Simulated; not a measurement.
Results of a calculation; reference values are marked as such.
Neutral rutherfordium inside a hard spherical wall (all orbitals vanish at R), configuration held at [Rn] 5f14 6d2 7s2 and not refilled when levels cross. Code: a radial shooting solver on a logarithmic mesh with Libxc functionals. Model: scalar-relativistic Kohn-Sham, PBE, spin-unpolarised, spherical densities, point nucleus. Eigenvalues in eV, with the zero of energy where the potential of the charges vanishes at infinity; a dash marks a level that is unbound or too diffuse for the functional's potential to be trusted. A positive occupied level is held by the wall or, in an anion where self-interaction has pushed it up, behind a barrier. The pressure on the wall is -dE/dV.

R (bohr)  E (hartree)  kinetic (hartree)    e(6p)    e(5f)   e(7s)   e(6d)  e(7p, empty)  e(7d, empty)  pressure (GPa)
free      -38524.7897          48611.120  -33.381  -17.454  -5.869  -2.130        -1.184             -               0
12        -38524.7895          48611.122  -33.353  -17.425  -5.849  -2.106        -1.105         1.988         0.00282
10        -38524.7884          48611.129  -33.262  -17.333  -5.788  -2.029        -0.916         3.131          0.0275
8         -38524.7808          48611.184  -32.878  -16.939  -5.507  -1.691        -0.231         5.700           0.333
7         -38524.7645          48611.288  -32.345  -16.390  -5.075  -1.211         0.684         8.283            1.27
6         -38524.7161          48611.559  -31.279  -15.282  -4.079  -0.200         2.631        12.866            5.20
5         -38524.5661          48612.281  -29.241  -13.125  -1.649   1.945         7.089        21.737            23.8
4         -38524.0476          48614.535  -25.302   -8.799   5.057   6.867        18.597        41.110             139
2         -38501.9612          48702.834   35.752   49.802  163.07  94.267        227.39        302.31           31700

Timing: 9 timed runs behind this took 0.35 to 0.41 s of wall time each (median 0.37 s), on one thread (processor not recorded).
